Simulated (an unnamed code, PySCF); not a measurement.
C2H2Cl2, triplet, at a GFN2-xTB geometry (a higher spin typed on purpose: for a closed-shell molecule this is an excited state). Base run: PBE/STO-3G (PySCF).

Input for PySCF:
```python
from pyscf import gto, scf, dft

mol = gto.Mole()
mol.atom = '''
    Cl    1.84580219    0.10502188    0.36542902
    C     0.62756750   -0.33863555   -0.77902184
    C    -0.61363959    0.33010290   -0.79364259
    Cl   -1.85199473   -0.10122815    0.33379943
    H     0.79134647   -1.31157673   -1.21145625
    H    -0.76964071    1.29827915   -1.23944078
'''
mol.basis = 'sto-3g'
mol.spin = 2
mol.verbose = 3
mol.build()

mf = dft.UKS(mol)
mf.xc = 'pbe'
mf.kernel()
```

The same geometry, method and basis name were run in the unnamed code and PySCF, at each program's defaults and at the settings that a row names. The base is PySCF at its defaults. Differences at the defaults can come from grids, fitting, cores and function types together.

```json
[
 {"code and settings": "PySCF, defaults (exact integrals, its default grid, spherical functions)", "ΔE vs base (mEh)": "0.000", "basis functions": "30", "E (Eh)": "-986.19947", "SCF cycles": "8", "dipole (D)": "1.38"},
 {"code and settings": "unnamed code, defaults (factorised integrals, its default grid, spherical functions)", "ΔE vs base (mEh)": "-0.003", "basis functions": "30", "E (Eh)": "-986.19947", "SCF cycles": "-", "dipole (D)": "-"},
 {"code and settings": "PySCF, density fitting with def2-universal-jkfit", "ΔE vs base (mEh)": "-2.255", "basis functions": "30", "E (Eh)": "-986.20172", "SCF cycles": "8", "dipole (D)": "1.38"},
 {"code and settings": "PySCF, fine grid", "ΔE vs base (mEh)": "-0.001", "basis functions": "30", "E (Eh)": "-986.19947", "SCF cycles": "8", "dipole (D)": "1.38"},
 {"code and settings": "unnamed code, high accuracy", "ΔE vs base (mEh)": "-0.001", "basis functions": "30", "E (Eh)": "-986.19947", "SCF cycles": "-", "dipole (D)": "-"}
]
```

Open shells are given as the SCF converged; they aren't shown to be the lowest states, and a large step between rows can be another state.
